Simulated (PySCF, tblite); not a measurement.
Isomers of C8H18N2. Level: GFN2-xTB in tblite, geometry and Hessian alike; calculated harmonic values, unscaled, isolated species. Against measured fundamentals such values can be off by several per cent, at times by over 20. One conformer each.

Electronic energies: PBE0-D3(BJ)/def2-SVP at its own geometries (PySCF, gas phase).

```
              SMILES  electronic energy, lowest = 0 (kcal/mol)
 CC[C@@H](C)N1CCCN1C                                       0.0
  CNN(C1CC1)C(C)(C)C                                      19.1
CC[C@H](C)N(NC)C1CC1                                      17.4
```

Q: How do GFN2-xTB zero-point energies change the relative energies?

A: 
```tsv
SMILES	ZPE (kcal/mol)	of it from modes above 1550 cm⁻¹	electronic (kcal/mol)	with ZPE, lowest = 0 (kcal/mol)	lowest mode (cm⁻¹)	rings
CC[C@@H](C)N1CCCN1C	159.0	77.0	0.0	0.0	43	1
CC[C@H](C)N(NC)C1CC1	157.8	78.0	17.4	16.2	50	1
CNN(C1CC1)C(C)(C)C	157.4	78.4	19.1	17.5	52	1
```

The zero-point energies span 1.6 kcal/mol, from `CNN(C1CC1)C(C)(C)C` to `CC[C@@H](C)N1CCCN1C`. The order is unchanged.

Q: And how do the electronic energies of GFN2-xTB itself compare?

A: `CC[C@@H](C)N1CCCN1C` 0.0; `CC[C@H](C)N(NC)C1CC1` 25.2; `CNN(C1CC1)C(C)(C)C` 25.2 kcal/mol, lowest = 0. Against the energies above, taken from the same isomer `CC[C@@H](C)N1CCCN1C`, the largest difference is 7.8 kcal/mol. The two levels were optimised apart and needn't hold the same conformer.

Q: What do entropy and thermal enthalpy add at 298.15 K and 1 bar (rigid rotor, harmonic oscillator, one conformer each)?

A: 
| SMILES | point group | symmetry number | S (cal/(mol K)) | H − H(0) (kcal/mol) | ZPE + H − H(0) − TS (kcal/mol) |
| --- | --- | --- | --- | --- | --- |
| CC[C@@H](C)N1CCCN1C | C1 | 1 | 105.5 | 7.96 | 135.5 |
| CC[C@H](C)N(NC)C1CC1 | C1 | 1 | 108.7 | 8.41 | 133.8 |
| CNN(C1CC1)C(C)(C)C | C1 | 1 | 107.2 | 8.39 | 133.9 |

Wall times with 28 atoms in the input: PBE0-D3(BJ)/def2-SVP geometry optimisation in PySCF (3 runs), 4.3 to 6.7 min each. They ran on one thread of Arm Neoverse N1 or Arm Neoverse V2. Each time covers all that its run computed. The hosts were shared with other jobs.
